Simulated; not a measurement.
Calculated with an electronic-structure code (gas phase, PBE0-D4/def2-TZVP geometries, no zero-point term in ΔE). CCSD(T)/CBS is the MP2 limit (def2-TZVPP, def2-QZVPP) plus CCSD(T) − MP2 in def2-TZVPP, frozen cores. Functionals use def2-TZVPP. HSE06 is defined as in plane-wave codes. One conformer a species, not always the lowest.

`BB(C)BCl` + `FCOC(F)F` → `CB(F)BCl` + `BCOC(F)F`  (formal exchange of groups at a B–B bond)

```csv
level,ΔE (kJ/mol),difference from CCSD(T)/CBS
PBE-D4,-170.3,19.2
B97M-V,-176.3,13.2
r2SCAN0-D4,-182.5,7.0
ωB97X-V,-183.0,6.5
B2PLYP,-189.3,0.2
PBE0,-177.7,11.8
r2SCANh,-179.4,10.1
r2SCAN0,-182.7,6.8
HSE06,-177.4,12.1
LC-ωPBE,-185.4,4.1
RPA@PBE/def2-TZVPP,-185.9,3.6
CCSD(T)/def2-SVP,-192.1,-2.6
MP2/def2-TZVPP,-196.1,-6.6
SCS-MP2/def2-TZVPP,-193.8,-4.3
HF/def2-QZVPP,-192.9,-3.4
MP2/def2-QZVPP,-197.1,-7.6
CCSD(T)/CBS,-189.5,0
```

Largest T1 diagnostic among the species: 0.014.

From PBE to PBE0 (25 % exact exchange), in def2-TZVPP and without D4, ΔE moves by −6.6 kJ/mol. Leaving LDA and LC-ωPBE aside and taking each functional with its dispersion term where it has one, the values, not all of them listed here, spread over 20.8 kJ/mol, from BHLYP-D4 to revPBE-D4. LDA lies −4.8 kJ/mol from PBE without D4.

CCSD(T)/CBS has its own doubt, a few kJ/mol and more with outer-core shells, so smaller differences from it don't rank the levels.

Wall times of runs on species here (9 to 11 atoms): revPBE-D4/def2-TZVPP single point (4 runs), 1.2 to 3.1 s each; BHLYP-D4/def2-TZVPP single point (4 runs), 1.9 to 4.6 s each; B97M-V/def2-TZVPP single point (4 runs), 6 to 16 s each; CCSD(T)/def2-TZVPP single point (4 runs), 1.9 to 3.4 min each. They ran on 2 to 4 threads of Arm Neoverse V1 or Arm Neoverse V2 (where recorded). Some hosts were shared with other jobs. The program was a development build.
